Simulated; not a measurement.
Question: All-electron atom: neutral livermorium in [Rn] 5f14 6d10 7p4 6f2 (a chosen configuration; the ground configuration is not known). Method: scalar-relativistic Kohn-Sham, LDA (Slater exchange, Perdew-Wang correlation), spin-polarised, spherical densities, finite nucleus; open shells are filled with parallel spins first (spin-orbit coupling, left out, can overturn this in heavy ions); Fermi nuclear charge, rms radius 6.12 fm (estimated from 0.836 A^(1/3) + 0.57 fm); computed with a radial shooting solver on a logarithmic mesh with Libxc functionals. Some entries of the table are withheld. Estimate them.

orbital,occ.,eigenvalue (hartree),<r> (bohr),r(max) (bohr)
1s up,1,-7785.554,0.009139,0.004753
1s down,1,-7785.553,0.009139,0.004753
2s up,1,-1614.915,0.03844,0.03189
2s down,1,-1614.915,0.03844,0.03189
2p up,3,-1180.515,0.03967,0.03033
2p down,3,-1180.514,0.03967,0.03033
3s up,1,-437.2950,0.1009,0.09309
3s down,1,-437.2943,0.1009,0.09309
3p up,3,-322.0264,0.1118,0.1030
3p down,3,-322.0257,0.1118,0.1030
3d up,5,-257.2200,0.1037,0.08572
3d down,5,-257.2194,0.1037,0.08572
4s up,1,-127.8161,0.2151,0.2067
4s down,1,-127.8153,0.2151,0.2067
4p up,3,-90.58148,0.2448,0.2349
4p down,3,-90.58060,0.2448,0.2349
4d up,5,-65.98657,0.2532,0.2380
4d down,5,-65.98567,0.2531,0.2380
4f up,7,-43.83802,0.2393,0.1997
4f down,7,-43.83713,0.2393,0.1997
5s up,1,-34.99807,0.4214,0.4098
5s down,1,-34.99653,0.4214,0.4098
5p up,3,-22.44406,0.4927,0.4750
5p down,3,-22.44246,0.4927,0.4750
5d up,5,-13.34704,0.5530,0.5213
5d down,5,-13.34513,0.5530,0.5213
6s up,1,-7.52627,0.8404,0.7994
6s down,1,-7.52256,0.8404,0.7993
5f up,7,-5.12138,0.6399,0.5661
5f down,7,-5.11893,0.6398,0.5660
6p up,3,-3.96315,1.047,0.9724
6p down,3,-3.95806,1.046,0.9724
6d up,5,-1.44120,1.383,1.210
6d down,5,-1.42700,1.374,1.208
7s up,0,-1.21794,(1),1.713
7s down,0,-1.18327,(2),1.702
7p up,3,-0.52586,2.624,2.318
7p down,1,-0.47831,2.633,2.307
7d up,0,-0.11636,4.658,3.766
7d down,0,-0.08465,4.987,3.937
6f up,2,-0.01850,8.313,6.375
6f down,0,-0.00384,14.60,13.06

Answer: 
(1) 7s up <r> (bohr): 1.888
(2) 7s down <r> (bohr): 1.874

Timing: the run behind this needed 0.45 s of wall time on one thread (processor not recorded).
